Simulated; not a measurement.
Values are calculated unless marked as measured or tabulated.
Task: Am4+, configuration [Hg] 5f5 6p4 6d2 (not the ground configuration). Level of theory: scalar-relativistic Kohn-Sham, PBE, spin-polarised, spherical densities, finite nucleus; open shells are filled with parallel spins first (spin-orbit coupling, left out, can overturn this in heavy ions); Fermi nuclear charge, rms radius 5.9048 fm (a radial shooting solver on a logarithmic mesh with Libxc functionals). Some entries of the table are withheld. Estimate them.

| orbital | occ. | eigenvalue (eV) | r(max) (bohr) |
|---|---|---|---|
| 1s up | 1 | -125450.2 | 0.007663 |
| 1s down | 1 | -125450.1 | 0.007663 |
| 2s up | 1 | -23790.61 | 0.04596 |
| 2s down | 1 | -23790.48 | 0.04596 |
| 2p up | 3 | -19559.90 | 0.03962 |
| 2p down | 3 | -19559.76 | 0.03962 |
| 3s up | 1 | -6106.709 | 0.1303 |
| 3s down | 1 | -6106.004 | 0.1303 |
| 3p up | 3 | -4940.734 | 0.1339 |
| 3p down | 3 | -4939.990 | 0.1338 |
| 3d up | 5 | -3975.086 | 0.1096 |
| 3d down | 5 | -3974.470 | 0.1096 |
| 4s up | 1 | -1621.815 | 0.2896 |
| 4s down | 1 | -1621.273 | 0.2897 |
| 4p up | 3 | -1241.146 | 0.3110 |
| 4p down | 3 | -1240.672 | 0.3111 |
| 4d up | 5 | -874.1804 | 0.3138 |
| 4d down | 5 | -873.6519 | 0.3138 |
| 4f up | 7 | -491.7178 | 0.2708 |
| 4f down | 7 | -490.9570 | 0.2709 |
| 5s up | 1 | -403.7528 | 0.5970 |
| 5s down | 1 | -401.3606 | 0.5963 |
| 5p up | 3 | -284.1953 | 0.6646 |
| 5p down | 3 | -281.2038 | 0.6635 |
| 5d up | 5 | -162.3172 | 0.7462 |
| 5d down | 5 | -158.6370 | 0.7438 |
| 6s up | 1 | -98.2127 | 1.247 |
| 6s down | 1 | -92.8167 | 1.242 |
| 6p up | 3 | -67.3931 | 1.470 |
| 6p down | 1 | -62.0988 | 1.470 |
| 5f up | 5 | -50.9205 | 0.9338 |
| 5f down | 0 | -46.1529 | 0.9234 |
| 6d up | 2 | -37.7003 | 1.903 |
| 7s up | 0 | -34.2708 | (1) |
| 6d down | 0 | -33.5309 | 1.950 |
| 7s down | 0 | -31.5523 | (2) |
| 7p up | 0 | -25.9427 | 3.242 |

Result: 
(1) 7s up r(max) (bohr): 2.660
(2) 7s down r(max) (bohr): 2.721

Time and hardware: the run behind this took 0.45 s of wall time on one thread (processor not recorded).
